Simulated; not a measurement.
Results of a calculation; reference values are marked as such.
Mo17+, 25 electrons, occupied as [Ar] 3d7. Code: a radial shooting solver on a logarithmic mesh with Libxc functionals. Model: Dirac Kohn-Sham, LDA (Slater exchange, Perdew-Wang correlation), spin-unpolarised, spherical densities, point nucleus; open shells are shared between the two j in proportion to 2j + 1; speed of light set to 116.481 atomic units (0.85 times the physical value, a model run).

Unscreened Slater integrals over Kohn-Sham orbitals (cm^-1). Large and small components are both included.

| integral | value |
|---|---|
| F0(3d5/2,3d5/2) | 520430 |
| F2(3d5/2,3d5/2) | 261420 |
| F4(3d5/2,3d5/2) | 167270 |
| F0(3d5/2,3d3/2) | 523050 |
| F2(3d5/2,3d3/2) | 262360 |
| G2(3d5/2,3d3/2) | 260830 |
| G4(3d5/2,3d3/2) | 166870 |
| F0(3d5/2,3p3/2) | 494760 |
| F2(3d5/2,3p3/2) | 239670 |
| G1(3d5/2,3p3/2) | 272320 |
| G3(3d5/2,3p3/2) | 176100 |
| F0(3d5/2,3p1/2) | 503480 |
| G3(3d5/2,3p1/2) | 181870 |
| F0(3d3/2,3d3/2) | 525720 |
| F2(3d3/2,3d3/2) | 263350 |
| F0(3d3/2,3p3/2) | 496920 |
| F2(3d3/2,3p3/2) | 239690 |
| G1(3d3/2,3p3/2) | 270980 |
| G3(3d3/2,3p3/2) | 175250 |
| F0(3d3/2,3p1/2) | 505770 |
| G1(3d3/2,3p1/2) | 283460 |
| F0(3p3/2,3p3/2) | 479550 |
| F2(3p3/2,3p3/2) | 241620 |
| F0(3p3/2,3p1/2) | 487000 |
| G2(3p3/2,3p1/2) | 243680 |
| F0(3p1/2,3p1/2) | 494930 |

The calculation behind this took 0.09 s on one thread (processor not recorded).
